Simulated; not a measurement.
Reactions of `Cl[SiH2]S[SiH2]Cl`.

Computed with an electronic-structure code on PBE0-D4/def2-TZVP structures; ΔE is electronic, products minus reactants. CBS: MP2 limit from def2 TZ/QZ plus the TZ coupled-cluster correction, frozen cores. This one scheme is used for every species. For Se outer-core shells are correlated without core-valence functions, which leaves a few kJ/mol of doubt a bond. Scalar relativity is left out up to krypton. One conformer a species, not always the lowest.

Task: Order these by ΔE at CCSD(T)/CBS, lowest first. (Estimate.)
A. `Cl[SiH2]S[SiH2]Cl` + `BNCC` → `BN(CC)[SiH2]Cl` + `S[SiH2]Cl`
B. `Cl[SiH2]S[SiH2]Cl` + `CC[Se]C` → `C[Se][SiH2]Cl` + `CCS[SiH2]Cl`
C. `Cl[SiH2]S[SiH2]Cl` + `O[SiH2][SiH](Cl)Cl` → `Cl[SiH2][SiH](Cl)Cl` + `O[SiH2]S[SiH2]Cl`
D. `Cl[SiH2]S[SiH2]Cl` + `O[SiH2]O` → `O[SiH2]O[SiH2]Cl` + `S[SiH2]Cl`
E. `Cl[SiH2]S[SiH2]Cl` + CH₄ → `C[SiH2]S[SiH2]Cl` + HCl
F. `Cl[SiH2]S[SiH2]Cl` + `[SiH3]S` → `[SiH3]S[SiH2]Cl` + `S[SiH2]Cl`
G. `Cl[SiH2]S[SiH2]Cl` + `C#C[SiH](F)Cl` → `F[SiH](Cl)C#C[SiH2]Cl` + `S[SiH2]Cl`

Result: D (-53.5 kJ/mol), C (-12.0 kJ/mol), F (-2.1 kJ/mol), B (+7.3 kJ/mol), A (+18.0 kJ/mol), G (+33.3 kJ/mol), E (+101.6 kJ/mol).

Largest T1 diagnostic: 0.012, for `C#C[SiH](F)Cl`.

Wall-clock times of runs on species here: PBE0-D4/def2-TZVP vibrational analysis (13 runs), 1.5 s to 2.9 min each. They ran on 2 to 4 threads of Arm Neoverse V1 or Intel Xeon Platinum 8581C (where recorded), plus one NVIDIA H100 GPU for one of the runs. Some shared hosts and GPUs; development build.
